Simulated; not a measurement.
**One elementary step**

Start structure (CH7NOSi, closed shell), relaxed at PBE0-D4/def2-TZVP:

| atom | x (Å) | y (Å) | z (Å) |
| --- | --- | --- | --- |
| Si1 | -0.8685 | 0.5698 | 0.6955 |
| N2 | -0.0584 | -0.7527 | -0.0086 |
| C3 | 0.7245 | -0.7139 | -1.2235 |
| O4 | 0.0836 | 1.7817 | 1.2867 |
| H5 | 0.6916 | 1.5569 | 1.9923 |
| H6 | -1.6712 | 1.2785 | -0.3279 |
| H7 | -1.6943 | -0.0284 | 1.7788 |
| H8 | 0.0037 | -1.6178 | 0.5016 |
| H9 | 0.4851 | -1.5538 | -1.8832 |
| H10 | 0.4989 | 0.2029 | -1.7738 |
| H11 | 1.8051 | -0.7232 | -1.0380 |

The step: CH₇NOSi ([CH3][NH][SiH2][OH]) → CH₅N ([CH3][NH2]) + SiH₂O ([O][SiH2]) (still joined by a long Si–N bond); bonds formed: N2–H5; bonds broken: O4–H5; bonds weakened to dative contacts: Si1–N2. Program: an electronic-structure code. Basis: def2-TZVPP and def2-QZVPP. Cores are frozen in the correlated methods. Extrapolation: Hartree–Fock as exp(−7.88 √X), correlation as X^−2.97. Energies below are by CCSD(T) at an estimated basis limit (MP2 extrapolated from triple and quadruple zeta, plus CCSD(T) − MP2 in triple zeta).

Question: What are the electronic barrier and the energy of the step, from the start structure to the end structure? (Judge from chemistry; the value comes from the calculation.)

Answer: Computed: Barrier 39.99 kcal/mol; step energy 26.34 kcal/mol (uphill); reverse barrier, their difference, 13.65 kcal/mol. Barrier and step energy count from the start structure, the reverse barrier from the end structure.

The saddle point: One imaginary mode of 1379i cm⁻¹.
```tsv
pair	start (Å)	saddle (Å)	end (Å)
N2–H5	3.15	1.23	1.02
Si1–N2	1.70	1.86	1.95
O4–H5	0.96	1.38	2.96
```

Zero-point energy (harmonic, PBE0-D4): ZPE is 53.94 kcal/mol at the start and 52.32 kcal/mol at the saddle, so the barrier goes from 39.99 to 38.36 kcal/mol.

First-order rate constant out of the start structure at 298 K by transition-state theory, with harmonic vibrational free energies alone and no tunnelling: ΔA‡ = 39.19 kcal/mol, so k = (kB T/h) exp(−ΔA‡/kB T) ≈ 10^-16 s⁻¹ (an order of magnitude at best: rotation, the number of equivalent paths and anharmonicity are left out).

The T1 diagnostic stays at or below 0.014.

Labels in which every atom is bracketed show which atoms are joined, not bond orders.

For scale, one of the runs: CCSD(T)/def2-TZVPP, 233 basis functions (an equivalent command: `dft run in.yaml --threads 4`). Hardware: 4 CPU threads, shared host. Wall time 98 s; peak host memory 4.2 GiB.
